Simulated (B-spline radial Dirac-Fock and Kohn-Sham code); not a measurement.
X-ray scattering factor of Cd⁺

System: the Cd⁺ ion, [Kr] 4d10 5p1 (an excited configuration).

The computed values come from a radial B-spline solver: Dirac-Fock densities. f₀ is the Fourier transform of the spherical electron density, S the Waller-Hartree incoherent function, and s = sin θ/λ. The electron scattering factor follows from the Mott-Bethe formula f_e = 0.023934 Å⁻¹·(Z − f₀)/s².

| s (Å⁻¹) | f₀ | S | f_e (Å) |
| --- | --- | --- | --- |
| 0 | 47.000 | 0.000 | – |
| 0.05 | 46.226 | 0.981 | 16.987 |
| 0.1 | 44.272 | 2.953 | 8.922 |
| 0.15 | 41.740 | 5.053 | 6.659 |
| 0.2 | 38.966 | 7.131 | 5.406 |
| 0.25 | 36.126 | 9.071 | 4.547 |
| 0.3 | 33.365 | 10.850 | 3.892 |
| 0.35 | 30.800 | 12.518 | 3.361 |
| 0.4 | 28.501 | 14.119 | 2.917 |
| 0.45 | 26.492 | 15.671 | 2.542 |
| 0.5 | 24.766 | 17.170 | 2.224 |
| 0.6 | 22.037 | 19.955 | 1.726 |
| 0.7 | 20.011 | 22.378 | 1.367 |
| 0.8 | 18.401 | 24.415 | 1.107 |
| 0.9 | 17.003 | 26.114 | 0.916 |
| 1 | 15.704 | 27.558 | 0.773 |
| 1.1 | 14.457 | 28.822 | 0.663 |
| 1.2 | 13.257 | 29.959 | 0.577 |
| 1.4 | 11.060 | 31.963 | 0.451 |
| 1.6 | 9.247 | 33.686 | 0.362 |
| 1.8 | 7.865 | 35.170 | 0.296 |
| 2 | 6.870 | 36.449 | 0.246 |
| 2.5 | 5.461 | 38.939 | 0.163 |
| 3 | 4.665 | 40.724 | 0.115 |
| 3.5 | 3.976 | 42.048 | 0.086 |
| 4 | 3.328 | 43.040 | 0.067 |
| 5 | 2.304 | 44.327 | 0.044 |
| 6 | 1.697 | 45.056 | 0.031 |

f₀ starts at the number of electrons, 47, and has fallen to half at s ≈ 0.55 Å⁻¹. The sum of ⟨r²⟩ over the electrons is 44.22 bohr². For an ion f_e diverges as s goes to zero, because of the net charge.
